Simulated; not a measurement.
Input (B2PLYP/def2-TZVPD):

Input:
```yaml
crystal:
  periodic: [false, false, false]
  atoms:
    - {symbol: Te, position_ang: [-0.00000000, -0.00000000, -0.03140517]}
    - {symbol: H, position_ang: [0.00000000, 0.00000000, 1.63306904]}
basis:
  gaussian:
    orbitals: def2-TZVPD
hamiltonian:
  xc: {name: B2PLYP}
total_charge: -1
magnetization: {spin_polarized: false}
correlation: {electrons: outside_noble_gas}
```

End of the output:

```
WARN dft: RAYON_NUM_THREADS=1 ignored (pool sized by the plan → 1); use --threads N
Functional definition: B2PLYP
integrals: 0.02 GiB planned
614 factors; integrals over basis functions are off by at most 9.7e-4 eV
mean field: 0.16 GiB planned
mean field evaluation 1: about -7301.6879 eV, gradient 1.4e1 eV
mean field evaluation 2: about -7301.6877 eV, gradient 1.4e1 eV
mean field evaluation 4: about -7302.1176 eV, gradient 7.2e-1 eV
mean field evaluation 8: about -7302.1191 eV, gradient 2.2e-2 eV
mean field evaluation 16: about -7302.1191 eV, gradient 1.5e-6 eV
mean field -7302.11906038 eV, -268.3479259150 hartree, gradient 1.5e-6 eV, S^2 0.000000; 0 other end points of the search recorded, 0 dependent functions left out
9 core orbitals not correlated
reference -7302.11917101 eV, -268.3479299804 hartree; 4, 4 occupied and 55, 55 virtual orbitals, 614 factors
second order -4.87590103 eV of doubles, -0.00000000 eV of singles
Total energy: -7303.43566429 eV, -268.3963102160 hartree
```
